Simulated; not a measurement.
Start from `F/C=C/[S][AlH2]` and change one atom or group to get `F/C=C/Br`.

PBE0-D4/def2-TZVP geometries, multiplicity 1. Each molecule was computed in one conformer, which needn't be the lowest.

Scalar relativity is left out up to krypton. Spin–orbit coupling is left out; it splits and shifts lone-pair levels of the heavy atoms by tenths of an eV.

```
                                          property  `F/C=C/[S][AlH2]`
             HOMO energy (ωB97M-V/def2-TZVPP) / eV              -9.32
size of the dipole moment (ωB97M-V/def2-TZVPP) / D               0.72
                 LUMO energy (PBE/def2-TZVPP) / eV              -2.19
              HOMO–LUMO gap (PBE0/def2-TZVPP) / eV               5.90
               HOMO energy (B3LYP/def2-TZVPP) / eV              -6.93
                HOMO energy (PBE0/def2-TZVPP) / eV              -7.17
```

Problem. Give the same properties after the change, and the shifts. (An estimate is asked.)

Solution. Computed: 
```tsv
property	`F/C=C/Br`	shift
HOMO energy (ωB97M-V/def2-TZVPP) / eV	-9.52	-0.20
size of the dipole moment (ωB97M-V/def2-TZVPP) / D	0.19	-0.53
LUMO energy (PBE/def2-TZVPP) / eV	-1.24	0.95
HOMO–LUMO gap (PBE0/def2-TZVPP) / eV	7.09	1.19
HOMO energy (B3LYP/def2-TZVPP) / eV	-7.12	-0.19
HOMO energy (PBE0/def2-TZVPP) / eV	-7.34	-0.17
```

With PBE0 the HOMO falls by 0.17 eV and the LUMO rises by 1.02 eV, so the gap widens by about 1.19 eV. PBE moves the HOMO by -0.15 eV and ωB97M-V by -0.20 eV. Dipoles are sizes alone; their direction can turn.

B3LYP here is the variant with VWN-RPA as its local correlation; programs differ in this.

Positive LUMOs are unbound, so they and the gaps depend on the basis.

Wall-clock times of runs on species here (6 to 9 atoms): PBE0-D4/def2-TZVPP single point (2 runs), 2.8 to 3.6 s each on 2 to 4 threads; wB97M-V/def2-TZVPP single point (2 runs), 10 to 11 s each on 2 to 4 threads; B97M-V/def2-TZVPP single point, 11 s on 2 threads; PBE0-D4/def2-TZVP relaxation (2 runs), 26 to 31 s each on 2 to 4 threads; PBE0-D4/def2-TZVP vibrational analysis, 92 s on 2 threads. The processor was Arm Neoverse V1. The hosts were shared, and the program was a development build.
